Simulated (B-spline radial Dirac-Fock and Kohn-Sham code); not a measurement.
# Ionisation of each subshell: Cf⁹²⁺

System: the Cf⁹²⁺ ion, configuration [He] 2s2 2p2; nuclear rms radius 5.8435 fm (A = 251).

The run's input, task.json:

```json
{"items": [{
  "Z": 98,
  "q": 92,
  "cfg": [[1, 0, 2], [2, 0, 2], [2, 1, 2]],
  "A": 251,
  "rrms": 5.8435,
  "do": ["binding"]
}]}
```

Command: `python xray_run.py task.json out`

Method: ΔSCF Dirac-Fock with Breit, self-energy and vacuum polarisation, finite nucleus, configuration average. Computed with a B-spline atomic structure program. Correlation and solid-state effects are left out. Energies are counted from the vacuum level.

All terms are in eV, carry their sign (relaxation lowers the binding energy) and add up to the binding energy; ⟨r⟩ is the mean radius of the orbital in the initial state.

```
subshell  −ε (Koopmans)  relaxation    Gaunt  retardation  self-energy  vacuum polarisation  binding energy  ⟨r⟩ (bohr)
      1s       148494.3      -15.34  -515.06        22.04      -449.06               123.38        147660.2       0.012
      2s        37116.1       -1.47   -65.35         5.18       -81.99                21.85         36994.3       0.050
      2p        32922.6       -1.53   -73.83        17.31       -10.51                 1.05         32855.1       0.050
```

For the deepest level, K (1s), the Breit terms make up -0.334 % of the binding energy, QED -0.221 % and orbital relaxation -0.010 %.

Going to the tabulated ground configuration of the next ion removes an electron from L2,3 (2p), computed at 32855.1 eV. NIST lists 36500 ± 400 eV as the ionisation energy of this species (theoretical), +3644.90 eV from the computed value. Where a p, d or f shell is open in either ion the computed value averages over both j values and all terms, while the table refers to the lowest levels; that difference holds spin-orbit splitting (largest in heavy or highly charged ions), term energies where several electrons share open shells, and correlation, and it can reach 10 % or more.
